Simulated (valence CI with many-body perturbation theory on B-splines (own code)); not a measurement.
## Md LXII: magnetic and hyperfine properties of the levels

Computed by relativistic CI+MBPT: four valence electrons over a frozen Dirac-Fock core [Kr], radial functions for each j: 7 s, 7 p, 8 d, 6 f, 4 g, 1 h, with the one-electron correlation potential Σ1, the two-electron term Σ2, the three-electron term Σ3, Breit, model QED; selected CI, second order for the rest (own B-spline code, finite nucleus).

No measured spectrum was set against this ion. As an estimate, large intervals hold to a few tenths of a per cent, small ones and those within an open d or f shell to about a per cent. The list stops below the first excitations out of the core. Only levels of the ground parity were solved; by the run's estimate the other parity begins above the list, which can be wrong where configurations are misplaced.

A/g_I is the dipole constant over the nuclear g factor μ/I (μ in nuclear magnetons, uniformly magnetised nucleus), B/Q the quadrupole constant per barn. Both hold the static response of the core; the bare values leave it out. Large factors of s and p1/2 electrons are usually good to 5 to 10 %; those of open d and f shells near neutrality can be off by tens of per cent, and small factors of p3/2, d and f electrons come from cancelling terms and can be off by a factor of two or in sign, in half-filled shells by more. B is blank for J = 1/2, where it vanishes, and for nearly pure S terms. Energies count from the lowest level. Levels with J = 0 are left out.

Levels are named by their leading jj configuration (3d3/2^4 stands for four electrons in 3d with j = 3/2), which in mixed levels can hold well under half, so a name can repeat and another be missing. Letters in brackets count levels of one name in rising energy.

```
                    Level  E (cm⁻¹)      g  A/g_I (MHz)  A/g_I bare  B/Q (MHz/b)  B/Q bare
      (4d3/2^3 4d5/2) J=1    713030  1.492       -13600      -10100        15900     15200
      (4d3/2^3 4d5/2) J=4    774880  1.048        58800       59100         -642     -1560
      (4d3/2^3 4d5/2) J=2    793160  1.167        39600       40800        72500     70200
      (4d3/2^3 4d5/2) J=3    806950  1.087        53200       53800        57200     55100
(4d3/2^2 4d5/2^2) J=2 [a]   1465900  1.349         5720        8160        31100     30100
(4d3/2^2 4d5/2^2) J=4 [a]   1487100  1.129        45900       46900       -29400    -29100
(4d3/2^2 4d5/2^2) J=3 [a]   1494400  1.195        33900       35300        10900     10400
    (4d3/2^2 4d5/2^2) J=5   1513800  1.082        52200       52700        49000     47100
    (4d3/2^2 4d5/2^2) J=6   1531300  1.062        56200       56700        63600     61100
    (4d3/2^2 4d5/2^2) J=1   1539700  1.019        65700       65900        12500     12000
(4d3/2^2 4d5/2^2) J=3 [b]   1550000  1.036        62100       62300         8820      8500
(4d3/2^2 4d5/2^2) J=4 [b]   1558700  1.031        60300       60500        -8610     -7950
(4d3/2^2 4d5/2^2) J=2 [b]   1565800  1.062        55900       56300        34300     33200
(4d3/2^2 4d5/2^2) J=2 [c]   1626900  0.953        75600       75200       -11000    -10800
(4d3/2^2 4d5/2^2) J=4 [c]   1651100  1.166        39700       40900        93200     90000
(4d3/2^2 4d5/2^2) J=2 [d]   1717000  1.075        55600       56200       -46600    -44800
```

Time and hardware: the calculation behind this took 79 s (wall time) on one thread of Arm Neoverse N1. The host was shared with other jobs, which can slow a run.
